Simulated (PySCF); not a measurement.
## Electron correlation in Cu⁻ (copper, charge -1)

[Ar] 3d10 4s2, closed-shell 1S. Computed with PySCF 2.14 in dyall-av2z, with no relativity, point nucleus. Frozen: [Ar]; 12 electrons correlated; the 33 highest virtual orbitals of each spin left out.

```json
{"level": "CCSD", "correlation energy (mhartree)": "-431.03"}
{"level": "(T)", "correlation energy (mhartree)": "-24.16"}
{"level": "CCSD(T)", "correlation energy (mhartree)": "-455.19"}
```

Diagnostics: T1 = 0.051, D1 = 0.1513, largest double amplitude 0.104.

T1 exceeds 0.03, a sign that the reference determinant is poor.

Cost of the coupled-cluster step: about 2.2 core-seconds, for 12 correlated electrons.
